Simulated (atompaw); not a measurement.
Varying the PAW (atompaw) potential for americium

Base potential:

atompaw 4.2.0.5 input, output lines left out:

```
Am 95
GGA-PBE scalarrelativistic loggrid 2001 logderivrange -8 5 326
7 7 6 5 0 0
7 0 0
7 1 0
6 2 0
5 3 6
0 0 0
c
c
c
c
c
v
v
c
c
c
c
v
v
c
c
c
v
c
v
3
3.00 2.55 2.30 2.80
n
n
y
3.6
n
y
2.65
n
custom rrkj vanderbiltortho sinc
4 0.5 vpsmatchnc
2.55
3.00
3.00
3.00
3.00
3.00
3.00
3.00
```

All-electron outer shells of the reference configuration (PBE, scalar-relativistic, ld1.x):

| shell | level (eV) | outermost node (bohr) | outermost maximum (bohr) |
| --- | --- | --- | --- |
| 5p | -261.12 | 0.39 | 0.67 |
| 5d | -139.34 | 0.41 | 0.75 |
| 6s | -77.75 | 0.73 | 1.26 |
| 6p | -48.71 | 0.83 | 1.50 |
| 5f | -29.55 | 0.41 | 0.95 |
| 6d | -22.95 | 1.00 | 2.08 |
| 7s | -22.94 | 1.61 | 2.92 |
| 7p | -16.47 | 1.98 | 3.61 |

Cutoffs, loose and tight: the cutoffs (Ry, on a coarse ladder) from which the occupation-weighted sum of valence levels, in a spherical-Bessel basis at the reference potential, stays within 10 and 1 mRy of its value at 400 Ry. They see the waves, projectors and local potential, not the compensation charge or the core. A dash means not determined.

A true bound ghost makes a file unfit for plane-wave use even where its test errors are small: the radial tests pick states by their node count and pass the ghost by.

| change | outcome | cutoff, loose | cutoff, tight | bound ghosts |
| --- | --- | --- | --- | --- |
| base | generated | 15 Ry | 21 Ry | s, p |
| wave 5f channel at 2.65 Ry: rc 3.00 bohr becomes 5f channel at -2.04 Ry: rc 3.00 bohr | failed: atompaw: The overlap operator has at least one negative eigenvalue! | – | – | – |
| wave 5f channel at 2.65 Ry: rc 3.00 bohr becomes 5f channel at -1.99 Ry: rc 3.00 bohr | failed: atompaw: The overlap operator has at least one negative eigenvalue! | – | – | – |
| wave 5f channel at 2.65 Ry: rc 3.00 bohr becomes 5f channel at -1.82 Ry: rc 3.00 bohr | failed: atompaw: The overlap operator has at least one negative eigenvalue! | – | – | – |
| wave 5f channel at 2.65 Ry: rc 3.00 bohr becomes 5f channel at -1.7 Ry: rc 3.00 bohr | generated | 15 Ry | 25 Ry | s, p |
| wave 5f channel at 2.65 Ry: rc 3.00 bohr becomes 5f channel at -1.25 Ry: rc 3.00 bohr | generated | 15 Ry | 25 Ry | s, p |
| wave 5f channel at 2.65 Ry: rc 3.00 bohr becomes 5f channel at -0.7 Ry: rc 3.00 bohr | generated | 15 Ry | 21 Ry | s, p |
| wave 5f channel at 2.65 Ry: rc 3.00 bohr becomes 5f channel at 0.33 Ry: rc 3.00 bohr | generated | 15 Ry | 21 Ry | s, p |
| wave 5f channel at 2.65 Ry: rc 3.00 bohr becomes 5f channel at 0.99 Ry: rc 3.00 bohr | generated | 15 Ry | 21 Ry | s, p |
| wave 5f channel at 2.65 Ry: rc 3.00 bohr becomes 5f channel at 4.4 Ry: rc 3.00 bohr | generated | 15 Ry | 21 Ry | s, p |
| wave 5f channel at 2.65 Ry: rc 3.00 bohr becomes 5f channel at 7.29 Ry: rc 3.00 bohr | generated | 15 Ry | 21 Ry | s, p |

Run times: 11 timed runs behind this (3 unconverged or failed) lasted 14 to 20 s of wall time each (median 17 s), on one thread (processor not recorded).
